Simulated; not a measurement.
Relaxation of BH2 (charge -1) (multiplicity 1). Method: CAM-B3LYP/def2-TZVPD, unrestricted.

Input:
```yaml
crystal:
  periodic: [false, false, false]
  atoms:
    - { symbol: B, position_ang: [-0.0141, 0.4555, 0.0017] }
    - { symbol: H, position_ang: [-0.9632, -0.2537, -0.0021] }
    - { symbol: H, position_ang: [0.9773, -0.2018, 0.0004] }
basis:
  gaussian: { orbitals: def2-TZVPD }
hamiltonian:
  xc: cam_b3lyp
total_charge: -1
magnetization:
  spin_polarized: true
  initial_magnetization: 0
relax:
  f_tol: 0.004
  max_steps: 150
  escape_saddle: false
```

Output:

```
[...]
integrals: 0.00 GiB planned
267 factors; their error is unknown
integrals: 0.04 GiB planned
159 factors; integrals over basis functions are off by at most 6.4e-6 eV
mean field: 0.12 GiB planned
mean field evaluation 1: about -705.0109 eV, gradient 4.5e0 eV
mean field evaluation 2: about -705.2206 eV, gradient 1.3e0 eV
mean field evaluation 4: about -705.2465 eV, gradient 1.8e-1 eV
mean field evaluation 8: about -705.2423 eV, gradient 2.1e-2 eV
mean field evaluation 16: about -705.2907 eV, gradient 3.9e-1 eV
mean field evaluation 32: about -705.2423 eV, gradient 8.3e-2 eV
mean field -705.34382162 eV, -25.9209073454 hartree, gradient 1.7e-5 eV, S^2 0.530165; 6 other end points of the search recorded, 0 dependent functions left out
the calculation of the forces begins
reference -705.34392060 eV, -25.9209109827 hartree; 4, 4 occupied and 51, 51 virtual orbitals, 267 factors
relax step   1: F+E_penalty+E_count = -705.34382162 eV  Δ(F+E_penalty+E_count) = +0.000e0 eV  max|allowed force component| = 9.137e-1 eV/Å  Δτ_max = 0.0000 Å  (128 SCF iters, accepted)
these checks for a lower state are left out or cut short: starts, cluster_reference, orbital_swaps, neighbouring_geometries, increment
integrals: 0.00 GiB planned
267 factors; their error is unknown
integrals: 0.04 GiB planned
159 factors; integrals over basis functions are off by at most 6.6e-6 eV
mean field: 0.12 GiB planned
mean field -705.37130344 eV, -25.9219172837 hartree, gradient 1.1e-5 eV, S^2 0.533035; 0 other end points of the search recorded, 0 dependent functions left out
the calculation of the forces begins
reference -705.37140537 eV, -25.9219210294 hartree; 4, 4 occupied and 51, 51 virtual orbitals, 267 factors
relax step   2: F+E_penalty+E_count = -705.37130344 eV  Δ(F+E_penalty+E_count) = -2.748e-2 eV  max|allowed force component| = 4.044e-1 eV/Å  Δτ_max = 0.0249 Å  (40 SCF iters, accepted)
these checks for a lower state are left out or cut short: starts, cluster_reference, orbital_swaps, neighbouring_geometries, increment
integrals: 0.00 GiB planned
267 factors; their error is unknown
integrals: 0.04 GiB planned
159 factors; integrals over basis functions are off by at most 7.0e-6 eV
mean field: 0.12 GiB planned
mean field -705.37688283 eV, -25.9221223223 hartree, gradient 1.3e-5 eV, S^2 0.482271; 0 other end points of the search recorded, 0 dependent functions left out
the calculation of the forces begins
reference -705.37698676 eV, -25.9221261416 hartree; 4, 4 occupied and 51, 51 virtual orbitals, 267 factors
relax step   3: F+E_penalty+E_count = -705.37688283 eV  Δ(F+E_penalty+E_count) = -5.579e-3 eV  max|allowed force component| = 4.391e-2 eV/Å  Δτ_max = 0.0261 Å  (42 SCF iters, accepted)
these checks for a lower state are left out or cut short: starts, cluster_reference, orbital_swaps, neighbouring_geometries, increment
integrals: 0.00 GiB planned
267 factors; their error is unknown
integrals: 0.04 GiB planned
159 factors; integrals over basis functions are off by at most 6.9e-6 eV
mean field: 0.12 GiB planned
mean field evaluation 64: about -705.3774 eV, gradient 6.6e-4 eV
mean field -705.37738817 eV, -25.9221408934 hartree, gradient 1.1e-5 eV, S^2 0.498380; 0 other end points of the search recorded, 0 dependent functions left out
the calculation of the forces begins
reference -705.37749210 eV, -25.9221447126 hartree; 4, 4 occupied and 51, 51 virtual orbitals, 267 factors
relax step   4: F+E_penalty+E_count = -705.37738817 eV  Δ(F+E_penalty+E_count) = -5.053e-4 eV  max|allowed force component| = 1.893e-3 eV/Å  Δτ_max = 0.0081 Å  (39 SCF iters, accepted)
integrals: 0.00 GiB planned
267 factors; their error is unknown
integrals: 0.04 GiB planned
159 factors; integrals over basis functions are off by at most 6.9e-6 eV
mean field: 0.12 GiB planned
mean field evaluation 96: about -705.2877 eV, gradient 2.1e-5 eV
mean field -705.37738817 eV, -25.9221408934 hartree, gradient 1.3e-5 eV, S^2 0.498380; 7 other end points of the search recorded, 0 dependent functions left out
the calculation of the forces begins
reference -705.37749210 eV, -25.9221447126 hartree; 4, 4 occupied and 51, 51 virtual orbitals, 267 factors
Total energy: -705.37749210 eV, -25.9221447126 hartree
Atom 0 at    -0.013134     0.480200     0.001794 Å, force     0.000001    -0.000936    -0.000004 eV/Å
Atom 1 at    -0.989133    -0.267330    -0.002182 Å, force     0.001892     0.000529     0.000004 eV/Å
Atom 2 at     1.002267    -0.212870     0.000388 Å, force    -0.001893     0.000407    -0.000001 eV/Å
Dipole moment:     0.015703    -0.574098    -0.002145 e Å
```

Vibrations at the relaxed geometry, end of the output:

```
these checks for a lower state are left out or cut short: stability, starts, cluster_reference, orbital_swaps, neighbouring_geometries, increment
integrals: 0.00 GiB planned
267 factors; their error is unknown
integrals: 0.04 GiB planned
159 factors; integrals over basis functions are off by at most 6.9e-6 eV
mean field: 0.12 GiB planned
mean field -705.37738817 eV, -25.9221408932 hartree, gradient 1.5e-6 eV, S^2 0.498372; 0 other end points of the search recorded, 0 dependent functions left out
the calculation of the forces begins
reference -705.37749209 eV, -25.9221447124 hartree; 4, 4 occupied and 51, 51 virtual orbitals, 267 factors
Total energy: -705.37749210 eV, -25.9221447125 hartree
Atom 0 at    -0.013134     0.480200     0.001794 Å, force     0.000026    -0.000937    -0.000003 eV/Å
Atom 1 at    -0.989133    -0.267330    -0.002182 Å, force     0.001881     0.000520     0.000004 eV/Å
Atom 2 at     1.002267    -0.212870     0.000388 Å, force    -0.001906     0.000417    -0.000001 eV/Å
Dipole moment:     0.015703    -0.574099    -0.002145 e Å
Vibrations: 967.90 2288.31 2343.41 cm⁻¹, zero-point energy 0.347132 eV
```

Outcome: the intended bonds are there; minimum. With <S²> = 0.50, this M_S = 0 solution mixes singlet and triplet and is not a pure singlet. No other multiplicity that converged ends lower. Bonds are judged by distance (1.2 times the sum of covalent radii, 1.32 for bridging hydrogen, 1.5 where pieces are held stiffly; atoms across a flat four-ring of two O, N, S or halogen bridges, and doubly bridged s-block atoms, are not joined).
